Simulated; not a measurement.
Question: All-electron calculation, scalar-relativistic Kohn-Sham, LB94 model potential, spin-polarised, spherical densities, finite nucleus; Fermi nuclear charge, rms radius of each element as measured or else 0.836 A^(1/3) + 0.57 fm. Program: a radial shooting solver on a logarithmic mesh with Libxc functionals. Response by self-consistent Sternheimer equations with the Hartree and adiabatic LDA kernel, the relativistic mass of each level held fixed and spin-orbit coupling left out. Estimate the static dipole polarisabilities of Ag+ ([Kr] 4d10) and Xe8+ ([Kr] 4d10) and the C6 coefficients of the three pairs.

Answer: alpha = 9.385 and 0.8743 bohr^3; C6 = 56.02 (Ag+-Ag+), 9.384 (Ag+-Xe8+), 2.226 (Xe8+-Xe8+) hartree bohr^6.

Of two timed runs behind this, the shorter needed 1.2 s of wall time and the longer 1.3 s, on one thread (processor not recorded).
